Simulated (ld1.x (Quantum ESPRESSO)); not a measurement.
## Logarithmic derivatives: Rb (Z = 37), TM

* Element: rubidium (Rb)
* Generator: ld1.x (Quantum ESPRESSO) 7.5
* Type: norm-conserving Troullier–Martins (Kleinman–Bylander form)
* Functional: LDA (PZ)
* Relativity: scalar-relativistic
* Frozen core: [Ar] 3d10 4s2
* Valence charge: 7
* Reference configuration: 4p6 5s1 5p0
* Partial waves: 5s (bound): rc 3.45 bohr; 4d channel at -0.15 Ry: rc 2.60 bohr; 4p (bound): rc 1.75 bohr
* Local potential: the p channel
* Core correction: a·sin(br)/r model core inside 1.75 bohr

The phase is arctan(r·u′/u) with u = r·R(r), unwrapped; energies in Ry, scanned from -3 to 5 Ry. A pole is an energy at which the radial function vanishes at the test radius. The pseudo phase is shifted by a multiple of π to meet the all-electron one at the reference energy, and phase errors are pseudo minus all-electron; the curves can meet again beyond the range given. Levels narrower than the energy grid can be missing from the lists of poles.

```tsv
channel	radius (bohr)	reference energy (Ry)	poles, all-electron	poles, pseudo	unbroken range about the reference energy with phases within 0.05 rad	phase error 1 Ry above the reference energy (rad)
s	3.75	-0.17	-2.34, 1.18	-0.77, 1.16, 4.31	-0.7 to 2.0	+0.001
p	3.75	-1.18	-1.13, 1.91	-1.13, 1.88	below 3.3	-0.001
d	3.75	-0.15	0.56, 3.38	0.56, 3.56	below 1.4	+0.006
```

Note: ghost state, extra bound levels that the all-electron valence spectrum of the same l lacks: s at -10.7 eV. A true bound ghost makes a file unfit for plane-wave use.

Phases in the s channel:

| E (Ry) | all-electron | pseudo |
| --- | --- | --- |
| -3.00 | 1.399 | 1.403 |
| -2.76 | 1.387 | 1.394 |
| -2.52 | 1.361 | 1.384 |
| -2.28 | -1.712 | 1.372 |
| -2.04 | -1.766 | 1.357 |
| -1.80 | -1.788 | 1.339 |
| -1.56 | -1.812 | 1.316 |
| -1.32 | -1.842 | 1.283 |
| -1.08 | -1.884 | 1.234 |
| -0.84 | -1.947 | 1.086 |
| -0.60 | -2.055 | -2.034 |
| -0.36 | -2.287 | -2.283 |
| -0.12 | -2.922 | -2.921 |
| 0.12 | -3.923 | -3.915 |
| 0.36 | -4.363 | -4.357 |
| 0.60 | -4.538 | -4.535 |
| 0.84 | -4.631 | -4.630 |
| 1.08 | -4.691 | -4.694 |
| 1.32 | -4.737 | -4.744 |
| 1.56 | -4.777 | -4.791 |
| 1.80 | -4.817 | -4.843 |
| 2.04 | -4.861 | -4.914 |
| 2.28 | -4.918 | -5.038 |
| 2.52 | -5.003 | -5.368 |
| 2.76 | -5.160 | -6.615 |
| 3.00 | -5.553 | -7.421 |
| 3.24 | -6.571 | -7.631 |
| 3.48 | -7.282 | -7.722 |
| 3.72 | -7.527 | -7.775 |
| 3.96 | -7.639 | -7.812 |
| 4.20 | -7.703 | -7.841 |
| 4.44 | -7.745 | -7.867 |
| 4.68 | -7.776 | -7.891 |
| 4.92 | -7.800 | -7.917 |

Run time: the run behind this took 2.2 s of wall time on one thread (processor not recorded).
